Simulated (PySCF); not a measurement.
(H2In-mu-NCS)2, C2H4In2N2S2.
Structure used (PBE0-D3(BJ)/def2-SVP), in Å, numbered top down from 1:
```
atom  x, y, z in Å
In1    0.5420    0.9444   -1.3649
H2    -0.6843    2.0322   -1.8479
H3     2.1288    0.4997   -1.8179
N4     0.5508    1.0025    0.9064
C5     0.9890    1.8293    1.6747
S6     1.5552    2.9027    2.6761
In7   -0.5169   -0.9567    1.3663
H8     0.7104   -2.0431    1.8495
H9    -2.1024   -0.5062    1.8170
N10   -0.5226   -1.0143   -0.9056
C11   -0.9751   -1.8460   -1.6603
S12   -1.5594   -2.9275   -2.6426
```

Level of theory: PySCF 2.14.0, PBE0-D3(BJ)/def2-SVP geometry optimisation, gas phase, def2 core potentials past Kr.

(1) Which atoms are bound to In1, and at what distances?

(2) List the angles at In1.

(3) Describe the arrangement about In1 in numbers.

(4) What are the other bond lengths?

(5) Give some angles away from the centre.

(6) What are the rotational constants (commonest isotopes, rigid rotor)?

Results:

(1) 4 atoms: H2 1.709 Å, H3 1.709 Å, N4 2.272 Å, N10 2.276 Å. The nearest atom not counted as bound is C11, at 3.19 Å (others tie with it).

(2) 
```
     angle  degrees  distance of the outer atoms (Å)
 H2–In1–H3    139.2                             3.20
H2–In1–N10    105.6                             3.19
 H2–In1–N4    105.6                             3.19
 H3–In1–N4    105.5                             3.19
H3–In1–N10    105.3                             3.19
N4–In1–N10     79.8                             2.92
```

(3) Angles from 79.8° to 139.2°; τ4 = (360° − α − β)/141° = 0.82 with α and β the two widest (0 for a square, 1 for a tetrahedron).

(4) N4–C5, N10–C11 1.211 Å; C5–S6, C11–S12 1.573 Å.

(5) In1–N4–C5 130.8°, In1–N4–In7 100.3°, C5–N4–In7 129.0°, N4–C5–S6 179.8°.

(6) A = 689.4, B = 363.2, C = 240.2 MHz: an asymmetric top.

Charge 0, singlet. Stationary, but not proved a minimum.

Hardware: one thread of an Arm Neoverse V1, shared host with 32 logical CPUs at a one-minute load of 10. Cost: 6.2 min of wall time, 0.75 GiB resident at most. This is the geometry optimisation.

One conformer stands for the species.
